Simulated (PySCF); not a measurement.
**Finite-field polarisability of La+ (lanthanum, charge +1)**

[Xe] 5d2, high-spin 3F determinant. Computed with PySCF 2.14 in def2-TZVPPD with the def2 core potential (46 electrons) (6s5p3d2f1g, 59 functions), with a scalar-relativistic core potential. Frozen: nothing. Energy changes in a uniform field (μhartree):

```json
{"axis": "x", "F (au)": "0.0021", "HF": "-100.204", "MP2": "-99.597", "CCSD": "-98.200", "CCSD(T)": "-97.747"}
{"axis": "x", "F (au)": "0.0042", "HF": "-404.903", "MP2": "-405.843", "CCSD": "-408.283", "CCSD(T)": "-389.544"}
{"axis": "y", "F (au)": "0.0021", "HF": "-100.204", "MP2": "-99.597", "CCSD": "-98.200", "CCSD(T)": "-97.747"}
{"axis": "y", "F (au)": "0.0042", "HF": "-404.903", "MP2": "-405.843", "CCSD": "-408.283", "CCSD(T)": "-389.544"}
{"axis": "z", "F (au)": "0.0021", "HF": "-101.067", "MP2": "-101.152", "CCSD": "-100.973", "CCSD(T)": "-98.377"}
{"axis": "z", "F (au)": "0.0042", "HF": "-419.368", "MP2": "-432.149", "CCSD": "-458.043", "CCSD(T)": "-395.520"}
```

Derive α along x at CCSD(T) from the two fields.

With ΔE = −αF²/2 − γF⁴/24, α = −(16 ΔE(F) − ΔE(2F))/(6F²) = 44.38 bohr³.

And the mean polarisability at each level?

HF 45.28, MP2 44.87, CCSD 43.88, CCSD(T) 44.44 bohr³.

Spin-orbit coupling, absent here, splits the open shell strongly.
